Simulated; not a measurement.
Cost and result up the ladder for GeH2Me(OiPr) (C₄H₁₂GeO) (18 atoms). The state is a singlet with charge 0. Geometry: PBE0-D4/def2-SVP.

```xyz
18

Ge    0.636   -0.737   -1.428
H     2.167   -0.690   -1.213
H     0.128   -2.184   -1.221
C     0.134    0.004   -3.147
H     0.467    1.051   -3.210
H    -0.959   -0.026   -3.262
H     0.597   -0.565   -3.966
O    -0.187    0.301   -0.230
C    -0.351   -0.087    1.117
C    -1.477    0.751    1.694
C     0.945    0.074    1.900
H    -0.655   -1.156    1.166
H    -1.208    1.819    1.653
H    -1.680    0.480    2.742
H    -2.396    0.609    1.108
H     1.747   -0.555    1.482
H     1.281    1.122    1.861
H     0.810   -0.212    2.954
```

The program on 4 threads of Arm Neoverse V1 on a shared host. Times are rough, and most runs start from the orbitals of an earlier one. ωB97M-V/def2-TZVP serves as the yardstick here, not as an exact answer. Differences are given only for rows in sets of like size (and for xTB, whose basis is part of the method), since another set adds its own error. Binding counts from free atoms at the same level (Ge triplet, H doublet, C triplet, O triplet; other spins of the atoms weren't run), without zero-point energy or a counterpoise term.

The 6-31G sets use Cartesian d functions. B3LYP takes the VWN-RPA correlation. Correlated methods freeze 14 core orbitals; core or outer-core shells of Ge are correlated, in sets that lack core-valence functions. The rows differ in basis, and correlated rows in double-zeta sets carry the largest basis error.

Correlated methods converge slowly with the basis, most of all in double-zeta sets.

```json
{"level": "HF/6-31G", "functions": "98", "wall time": "0.8 s", "binding energy per atom (eV)": "2.73", "difference from ωB97M-V/def2-TZVP (eV)": "–"}
{"level": "B3LYP-D4/6-31G", "functions": "98", "wall time": "1.9 s", "binding energy per atom (eV)": "3.78", "difference from ωB97M-V/def2-TZVP (eV)": "–"}
{"level": "PBE-D4/def2-SVP", "functions": "162", "wall time": "2 s", "binding energy per atom (eV)": "3.92", "difference from ωB97M-V/def2-TZVP (eV)": "–"}
{"level": "LDA (SPW92)/def2-TZVP", "functions": "275", "wall time": "2.2 s", "binding energy per atom (eV)": "4.36", "difference from ωB97M-V/def2-TZVP (eV)": "0.52"}
{"level": "PBE0-D4/def2-SVP", "functions": "162", "wall time": "2.8 s", "binding energy per atom (eV)": "3.88", "difference from ωB97M-V/def2-TZVP (eV)": "–"}
{"level": "PBE-D4/def2-TZVP", "functions": "275", "wall time": "3.4 s", "binding energy per atom (eV)": "3.90", "difference from ωB97M-V/def2-TZVP (eV)": "0.05"}
{"level": "PBE0-D4/def2-TZVP", "functions": "275", "wall time": "6 s", "binding energy per atom (eV)": "3.85", "difference from ωB97M-V/def2-TZVP (eV)": "0.00"}
{"level": "MP2/def2-TZVP", "functions": "275", "wall time": "6 s", "binding energy per atom (eV)": "3.75", "difference from ωB97M-V/def2-TZVP (eV)": "-0.09"}
{"level": "r2SCAN-D4/def2-TZVP (with forces)", "functions": "275", "wall time": "8.5 s", "binding energy per atom (eV)": "3.85", "difference from ωB97M-V/def2-TZVP (eV)": "0.01"}
{"level": "r2SCANh-D4/def2-TZVP", "functions": "275", "wall time": "9.5 s", "binding energy per atom (eV)": "3.84", "difference from ωB97M-V/def2-TZVP (eV)": "-0.01"}
{"level": "ωB97M-V/def2-TZVP", "functions": "275", "wall time": "16 s", "binding energy per atom (eV)": "3.85", "difference from ωB97M-V/def2-TZVP (eV)": "0.00"}
{"level": "CCSD(T)/def2-SVP", "functions": "162", "wall time": "58 s", "binding energy per atom (eV)": "3.69", "difference from ωB97M-V/def2-TZVP (eV)": "–"}
```
